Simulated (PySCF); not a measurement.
Ga(F)2(Cl)(OH2) (ClF₂GaH₂O), SMILES O.[F][Ga]([F])[Cl] (of its parts, which are bonded in the computed structure), neutral, multiplicity 1. Geometry optimised at r2SCAN-D4/def2-SVP. The structure was generated by enumeration; whether it is a known compound was not checked.

The numbers are results of r2SCAN-D4/def2-SVP run with PySCF 2.14.0, not measurements.

Harmonic wavenumbers (cm⁻¹): 104, 110, 141, 183, 202, 259, 366, 430, 581, 659, 683, 731, 1605, 3718, 3814. Rotational constants (GHz): 3.350, 1.906, 1.779; symmetry number 1.

Task: Work out the zero-point energy and the ideal-gas rigid-rotor harmonic-oscillator thermochemistry at 298.15 K and 1 atm.

Result: ZPE = ½ Σ hcν = ½ × 13588 cm⁻¹ = 19.43 kcal/mol. H − E(el) = 24.85 kcal/mol. Entropy in cal/(mol K): translation 41.14, rotation 27.74, vibration 18.91, total 87.79. G − E(el) = -1.32 kcal/mol. Cp = 25.81 cal/(mol K). Modes under 150 cm⁻¹ make the vibrational entropy uncertain.
